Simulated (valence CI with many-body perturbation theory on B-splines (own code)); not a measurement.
# Cm³⁰⁺: magnetic and hyperfine properties of the levels

Calculated by relativistic CI+MBPT: six valence electrons over a frozen Dirac-Fock core [Kr] 4d10 4f14, radial functions for each j: 9 s, 9 p, 8 d, 6 f, 3 g, 1 h, with the one-electron correlation potential Σ1, the two-electron term Σ2, the three-electron term Σ3, Breit, model QED; selected CI, second order for the rest, scaled by the run's own slope (own B-spline code, finite nucleus).

No measured spectrum was set against this ion. As an estimate, large intervals hold to a few tenths of a per cent, small ones and those within an open d or f shell to about a per cent. Among the levels kept, up to 320 cm⁻¹ of a level comes from second order outside the variational space, and about a tenth of that is noise between levels of different J, which matters for small intervals. The list stops below the first excitations out of the core.

A/g_I is the dipole constant over the nuclear g factor μ/I (μ in nuclear magnetons, uniformly magnetised nucleus), B/Q the quadrupole constant per barn. Both hold the static response of the core; the bare values leave it out. Large factors of s and p1/2 electrons are usually good to 5 to 10 %; those of open d and f shells near neutrality can be off by tens of per cent, and small factors of p3/2, d and f electrons come from cancelling terms and can be off by a factor of two or in sign, in half-filled shells by more. B is blank for J = 1/2, where it vanishes, and for nearly pure S terms. Energies count from the lowest level. Levels with J = 0 are left out.

Levels are named by their leading jj configuration (3d3/2^4 stands for four electrons in 3d with j = 3/2), which in mixed levels can hold well under half, so a name can repeat and another be missing.

| Level | E (eV) | g | A/g_I (MHz) | A/g_I bare | B/Q (MHz/b) | B/Q bare |
| --- | --- | --- | --- | --- | --- | --- |
| (5s^2 5p1/2^2 5p3/2^2) J=2 | 0.00 | 1.341 | 35500 | 32400 | 8090 | 7720 |
| (5s^2 5p1/2 5p3/2^3) J=1 | 89.40 | 1.499 | -101000 | -99600 | -40800 | -38700 |
| (5s^2 5p1/2 5p3/2^3) J=2 | 92.28 | 1.154 | 173000 | 166000 | -89800 | -85300 |
| (5s^2 5p1/2^2 5p3/2 5d3/2) J=2 | 115.05 | 1.048 | 27500 | 25500 | -1600 | -1610 |
| (5s^2 5p1/2^2 5p3/2 5d3/2) J=1 | 117.15 | 1.130 | 21200 | 19300 | -35300 | -33100 |
| (5s^2 5p1/2^2 5p3/2 5d3/2) J=3 | 117.56 | 1.109 | 25800 | 23800 | 82200 | 77400 |
| (5s^2 5p1/2^2 5p3/2 5d5/2) J=4 | 132.17 | 1.261 | 16400 | 15000 | 84400 | 78900 |
| (5s^2 5p1/2^2 5p3/2 5d5/2) J=2 | 134.04 | 1.258 | 23900 | 22500 | -53300 | -50800 |
| (5s^2 5p1/2^2 5p3/2 5d5/2) J=3 | 141.24 | 1.198 | 14700 | 13600 | 2440 | 1590 |
| (5s^2 5p1/2^2 5p3/2 5d5/2) J=1 | 143.49 | 1.053 | -21400 | -19600 | 9740 | 8880 |
| (5s 5p1/2^2 5p3/2^3) J=2 | 167.22 | 1.481 | 416000 | 398000 | -79800 | -75800 |
| (5s 5p1/2^2 5p3/2^3) J=1 | 175.02 | 1.174 | -336000 | -325000 | -27100 | -25600 |

Run time: the run behind this took 8.6 min of wall time on one thread of Intel Xeon at 2.3 GHz. The host was shared with other jobs, which can slow a run.
